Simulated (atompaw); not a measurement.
## LDA (PW92) PAW (atompaw) dataset for Ac (Z = 89), scalar-relativistic all-electron reference.

atompaw 4.2.0.5 input, output lines left out:

```
Ac 89
LDA-PW scalarrelativistic loggrid 2001 logderivrange -5 5 251
7 7 6 5 0 0
7 0 1.5
7 1 0.5
6 2 1
5 3 0
0 0 0
c
c
c
c
c
v
v
c
c
c
c
v
v
c
c
c
v
c
v
3
3.00 2.55 2.60 2.45
n
n
y
2.4
n
y
0.55
n
bloechl besselshape
4 0 troulliermartins
```

All-electron outer shells of the reference configuration (LDA (PW92), scalar-relativistic, ld1.x):

```
shell  level (eV)  outermost node (bohr)  outermost maximum (bohr)
   5p     -175.79                   0.43                      0.75
   5d      -80.86                   0.45                      0.86
   6s      -41.50                   0.83                      1.45
   6p      -20.90                   0.95                      1.75
   7s       -4.49                   1.90                      3.67
   6d       -2.87                   1.17                      2.65
   7p       -1.57                   2.39                      5.20
   5f       -0.74                   0.47                      1.27
```

**Question.** Estimate the cutoffs (Ry, on a coarse ladder) from which the occupation-weighted sum of valence levels, in a spherical-Bessel basis at the reference potential, stays within 10 and 1 mRy of its value at 400 Ry.

**Answer.** 30 Ry and 35 Ry.

**Question.** Does the potential have ghost states?

**Answer.** No extra level below or beside the all-electron valence levels (s, p, d, f tested). The logarithmic derivative shows an extra or strongly shifted pseudo pole above the reference energy (s near 1.17 Ry).

**Question.** Is the overlap operator S = 1 + Σ q|β⟩⟨β| positive definite (Bessel basis up to 400 Ry)?

**Answer.** Yes: its lowest eigenvalue is 0.29 (s channel).

Run time: the atompaw run behind this needed 10 s on one thread (processor not recorded).
